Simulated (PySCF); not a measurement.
Ga(Me)3(NH3) (C3H12GaN), SMILES N.[CH3][Ga]([CH3])[CH3] (of its parts, which are bonded in the computed structure), neutral, multiplicity 1.

Coordinates come from a B3LYP-D3(BJ)/def2-SVP optimisation. The isomer is the one that the SMILES or the coordinates give; other isomers of the formula were not compared.

Calculation: PBE/def2-TZVP (PySCF).

Symmetry labels are those of the subgroup Cs that the program uses (full group C3v).

Computed valence orbital energies around the gap with their symmetry:
```csv
orbital,symmetry,energy (eV)
HOMO−7,A',-8.82
HOMO−6,A",-8.82
HOMO−5,A",-8.55
HOMO−4,A',-8.55
HOMO−3,A",-8.48
HOMO−2,A',-7.35
HOMO−1,A",-5.50
HOMO,A',-5.50
LUMO,A',-0.84
LUMO+1,A',0.58
LUMO+2,A",0.99
LUMO+3,A',0.99
```
